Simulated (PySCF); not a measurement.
**Telling isomers of C6H8O2Si apart by NMR**

- shielding tensors at PBE0/pcSseg-1 (GIAO)
- coordinates at the GFN2-xTB level
- program: PySCF
- non-relativistic, one conformer, fast rotation and ring inversion assumed for equivalent nuclei, isolated molecule

References, each an isolated molecule treated in the same way: 1H and 13C against TMS. Where no couplings were computed, multiplicities follow the n + 1 count of equivalent neighbours, and m marks all less simple cases (inequivalent or close neighbours, rings, F or P nearby). Shifts are as computed. Against solution values, carbons near 30 ppm lie about +3 ppm off and those near 130 ppm about +5 ppm. Of 1211 compounds with measured shifts, 218 miss one by over three times the rms of a fit or turn the order of signals round; such compounds aren't used in these exercises.

(1) Tabulate the signals of `CC(=O)OC1=CC=C[SiH2]1`, `CC(=O)C1=C[SiH2]C=CO1`, `C[SiH2]C1C(=O)C=CC1=O`, `C#CCC(=O)O[SiH2]C=C` and their relative energies.

(2) What is the quickest way to tell CC(=O)OC1=CC=C[SiH2]1 from CC(=O)C1=C[SiH2]C=CO1?

(3) What is the quickest way to tell CC(=O)C1=C[SiH2]C=CO1 from C#CCC(=O)O[SiH2]C=C?

(4) What is the quickest way to tell C[SiH2]C1C(=O)C=CC1=O from C#CCC(=O)O[SiH2]C=C?

## Answers

(1) 
```tsv
SMILES	carbon types	δC	δH	E rel. (kcal/mol)
CC(=O)OC1=CC=C[SiH2]1	2×C 3×CH 1×CH3	178.3, 159.8, 148.2, 138.6, 129.1, 22.9	7.15 (m, 1H), 6.71 (d, 1H), 6.18 (m, 1H), 4.81 (m, 2H), 2.31 (s, 3H)	12.8
CC(=O)C1=C[SiH2]C=CO1	2×C 3×CH 1×CH3	196.4, 164.8, 160.9, 108.2, 98.9, 28.9	7.38 (d, 1H), 6.82 (t, 1H), 5.23 (m, 1H), 5.01 (m, 2H), 2.35 (s, 3H)	17.3
C[SiH2]C1C(=O)C=CC1=O	2×C 3×CH 1×CH3	208.7, 153.7, 50.9, -7.2	7.14 (s, 2H), 4.15 (m, 2H), 2.69 (m, 1H), 0.46 (t, 3H)	0.0
C#CCC(=O)O[SiH2]C=C	2×C 2×CH 2×CH2	174.1, 143.1, 140.9, 81.9, 78.7, 30.3	6.61 (m, 1H), 6.53 (m, 1H), 6.00 (m, 1H), 5.15 (d, 2H), 3.32 (d, 2H), 1.63 (t, 1H)	31.8
```

Energies are electronic energies at PBE0/pcSseg-1 on these geometries, without zero-point or thermal terms, each for the one conformer computed, which needn't be the lowest.

(2) Both give the same number of carbon signals, with the same numbers of each carbon type, so the positions decide. The first has an alkene CH at 138.6 ppm, the second a β carbon of an enol-ether or enamine type C=C (CH) at 98.9 ppm. Their most deshielded carbons lie at 178.3 and 196.4 ppm.

(3) Both give the same number of carbon signals, but DEPT or the intensities differ. The first has a methyl carbon α to a carbonyl (CH3) at 28.9 ppm, the second a terminal =CH2 carbon at 143.1 ppm. Their most deshielded carbons lie at 196.4 and 174.1 ppm. In the proton spectra the most deshielded non-exchanging signals are 7.38 (d, 1H) and 6.61 (m, 1H).

(4) Count the carbon signals: 4 against 6. The first has a methyl carbon bonded to Si (CH3) at -7.2 ppm, the second a terminal =CH2 carbon at 143.1 ppm. Their most deshielded carbons lie at 208.7 and 174.1 ppm. In the proton spectra the most deshielded non-exchanging signals are 7.14 (s, 2H) and 6.61 (m, 1H).

Run times: 4 timed runs behind this (PBE0/pcSseg-1 NMR shielding; inputs of 17 atoms) needed 27 s to 2.6 min of wall time each, on one thread of various AMD EPYC and Intel Xeon processors (where recorded). Some hosts were shared with other jobs.
